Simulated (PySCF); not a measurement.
A PySCF script (with the pyscf-properties extension) for the NMR shieldings of `[Si@H]1(C(C)=O)C=CC[SiH2][Se]1`, C$_{5}$H$_{10}$OSeSi$_{2}$, on a GFN2-xTB geometry:

```python
import basis_set_exchange as bse
import numpy as np
from pyscf import gto, dft
from pyscf.prop import nmr

atoms = """
C    -3.267298    1.131489   -0.034857
C    -2.439994    0.074619   -0.694642
O    -2.779335   -0.516198   -1.691305
Si   -0.764831   -0.388722    0.139418
C     0.474942   -1.005034   -1.117508
C     1.768659   -1.154192   -0.832721
C     2.351368   -0.929274    0.513188
Si    2.306092    0.924616    1.000708
Se    0.117668    1.526534    1.134466
H    -4.184369    1.324565   -0.586985
H    -3.499991    0.809131    0.979041
H    -2.676157    2.043901    0.044654
H    -1.021634   -1.320888    1.247121
H     0.129052   -1.178655   -2.126945
H     2.468684   -1.425339   -1.614131
H     3.377533   -1.287145    0.552123
H     1.779311   -1.471602    1.267264
H     2.961329    1.742187   -0.016800
H     2.889168    1.109257    2.324867
"""
names = dict.fromkeys(["C", "O", "Si", "Se", "H"], "pcSseg-1")
basis = {el: gto.basis.parse(bse.get_basis(n, elements=[el], fmt="nwchem")) for el, n in names.items()}
mol = gto.M(atom=atoms, basis=basis, charge=0, verbose=0)
mf = dft.RKS(mol, xc="PBE0")
mf.grids.level = 2
mf.grids.alignment = dft.numint.BLKSIZE   # the property module wants whole blocks of grid points
mf.conv_tol = 1e-9
mf.kernel()

calc = nmr.RKS(mf)   # GIAO
C = mf.mo_coeff
Co = C[:, mf.mo_occ > 0]
resp = mf.gen_response(singlet=True, hermi=2)
def vind(x):   # induced exchange potential for any number of trial vectors
    d = np.einsum("pi,xij,qj->xpq", C, 2 * x.reshape(-1, C.shape[1], Co.shape[1]), Co, optimize=True)
    return np.einsum("xpq,pi,qj->xij", resp(d - d.transpose(0, 2, 1)), C, Co, optimize=True).ravel()
mo1, _ = nmr.rhf.solve_mo1(calc, with_cphf=vind)
sigma = calc.kernel(mo1)
for i, s in enumerate(sigma):   # ppm
    w = np.linalg.eigvalsh((s + s.T) / 2)
    print("%2d %-2s iso %8.1f  s11 %8.1f  s22 %8.1f  s33 %8.1f" % (i, mol.atom_pure_symbol(i), w.mean(), *w))
```

**Question.** Give the expected output.

**Answer.** 
```
 0 C  iso    147.3  s11    115.9  s22    137.9  s33    188.2
 1 C  iso    -51.8  s11   -141.3  s22   -110.7  s33     96.7
 2 O  iso   -492.2  s11  -1330.4  s22   -494.2  s33    347.9
 3 Si iso    404.1  s11    366.0  s22    396.9  s33    449.3
 4 C  iso     57.2  s11    -47.1  s22     50.3  s33    168.4
 5 C  iso     30.0  s11    -94.2  s22     22.5  s33    161.8
 6 C  iso    165.5  s11    153.1  s22    167.2  s33    176.2
 7 Si iso    376.6  s11    337.4  s22    378.3  s33    414.0
 8 Se iso   2421.2  s11   2196.9  s22   2435.2  s33   2631.5
 9 H  iso     29.5  s11     26.3  s22     27.0  s33     35.1
10 H  iso     29.2  s11     25.6  s22     29.4  s33     32.6
11 H  iso     28.4  s11     23.2  s22     28.8  s33     33.2
12 H  iso     26.5  s11     22.7  s22     23.9  s33     32.9
13 H  iso     25.4  s11     22.8  s22     26.2  s33     27.1
14 H  iso     24.4  s11     21.3  s22     25.3  s33     26.5
15 H  iso     29.4  s11     24.6  s22     27.2  s33     36.5
16 H  iso     30.4  s11     26.4  s22     28.1  s33     36.7
17 H  iso     27.1  s11     22.2  s22     24.5  s33     34.5
18 H  iso     26.6  s11     21.7  s22     24.5  s33     33.5
```

These numbers come from an equivalent density-fitted implementation of the same equations, which agrees with the script to about 0.01 ppm for H and up to a few tenths of a ppm for heavy atoms, so last digits may differ.

Relativistic effects, spin–orbit coupling among them, are left out; they matter for Se and for the light atoms bonded to it.

Size and cost of the density-fitted run: 241 basis functions, 120 s wall time on 1 thread of an Arm Neoverse N1, shared host; peak memory 1.2 GiB.
